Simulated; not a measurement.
Consider the formal hydrolysis of a Ge–C bond: `[CH3][Ge][O][SiH3]` + H₂O → `[OH][Ge][O][SiH3]` + CH₄.

Isolated molecules relaxed with PBE0-D4/def2-TZVP; ΔE leaves out vibrations. CCSD(T)/CBS is the MP2 limit (def2-TZVPP, def2-QZVPP) plus CCSD(T) − MP2 in def2-TZVPP, frozen cores. This one scheme is used for every species. Functionals use def2-TZVPP. For Ge outer-core shells are correlated without core-valence functions, which leaves a few kJ/mol of doubt a bond. Scalar relativity is left out up to krypton. One conformer a species, not always the lowest.

`[CH3][Ge][O][SiH3]`:

Z-matrix (Å, degrees):
```
C
Ge 1 1.983
H 1 1.095 2 108.9
H 1 1.092 2 112.7 3 -121.5
H 1 1.095 2 109.1 3 116.7
O 2 1.799 1 94.6 3 -59.5
Si 6 1.639 2 134.2 1 179.9
H 7 1.486 6 109.5 2 119.6
H 7 1.486 6 109.5 2 -120.9
H 7 1.491 6 111.1 2 -0.7
```

H₂O:

Z-matrix (Å, degrees):
```
O
H 1 0.960
H 1 0.960 2 105.1
```

`[OH][Ge][O][SiH3]`:

```xyz
8

O     2.751    0.529    0.666
Ge    1.741    0.342   -0.781
O     0.198    0.037    0.095
Si   -1.369   -0.264   -0.281
H     2.249    0.427    1.482
H    -2.233    0.797    0.299
H    -1.566   -0.288   -1.758
H    -1.772   -1.580    0.277
```

CH₄:

Z-matrix (Å, degrees):
```
C
H 1 1.090
H 1 1.090 2 109.5
H 1 1.090 2 109.5 3 -120.0
H 1 1.090 2 109.5 3 120.0
```

```csv
level,ΔE (kcal/mol)
r2SCAN,-31.4
r2SCANh,-30.8
```

Problem. What does CCSD(T)/CBS give? (Estimate.)

Solution. Computed: -28.3 kcal/mol. The listed levels differ from it by -3.1, -2.5 kcal/mol.

Largest T1 diagnostic among the species: 0.015.

From r2SCAN to r2SCAN0 (25 % exact exchange), in def2-TZVPP and without D4, ΔE moves by +1.2 kcal/mol. At CCSD(T), def2-SVP lies −3.6 kcal/mol from the extrapolated value and def2-TZVPP −0.7 kcal/mol.

CCSD(T)/CBS has its own doubt, a few kJ/mol and more with outer-core shells, so smaller differences from it don't rank the levels.

Wall-clock times of runs on species here (3 to 10 atoms): PBE0-D4/def2-TZVPP single point (4 runs), 0.2 to 6.5 s each on 2 to 4 threads; CCSD(T)/def2-TZVPP single point (4 runs), 0.3 to 87 s each on 2 to 4 threads, plus one NVIDIA H100 GPU for one of the runs; PBE0-D4/def2-TZVP relaxation (4 runs), 0.8 to 70 s each on 2 to 4 threads; PBE0-D4/def2-TZVP vibrational analysis (4 runs), 0.8 s to 7.9 min each on 2 to 4 threads. The processor was Arm Neoverse V1 (where recorded). Some hosts and some GPUs were shared with other jobs. The program was a development build.
